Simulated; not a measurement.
The cluster Ge₃C₄. Charge 0, multiplicity 1. Geometry PBE0-D4/def2-SVP, basis def2-TZVP.

```xyz
7

Ge    0.665   -1.912   -0.787
Ge   -0.426    1.884    0.993
Ge   -1.112    0.127   -0.955
C     1.177    0.049   -0.920
C     0.859    1.156   -0.402
C    -0.742   -0.099    1.295
C    -0.423   -1.206    0.776
```

```csv
run,HOMO (eV),LUMO (eV)
A,-6.24,-3.91
B,-6.05,-3.68
C,-6.34,-3.70
D,-7.17,-2.92
```

The structure comes from a short search, and lower isomers may exist.

The runs used LDA (SPW92), PBE, PBE0, r2SCAN. Estimate which is which.

A LDA (SPW92) (0 % exact exchange); B PBE (0 % exact exchange); C r2SCAN (0 % exact exchange); D PBE0 (25 % exact exchange). Exact exchange lowers occupied and raises empty levels; among semilocal functionals meta-GGAs tend to open the gap a little, and such runs are hard to tell apart. The gap grows from 2.33 eV (LDA (SPW92)) to 4.25 eV (PBE0).

Cost: 4 timed runs behind this (inputs of 7 atoms) needed 2.4 to 11 s of wall time each, on 4 threads of Arm Neoverse V2. For example: PBE0-D4/def2-TZVP single point, 11 s. The hosts were shared, and the program was a development build.
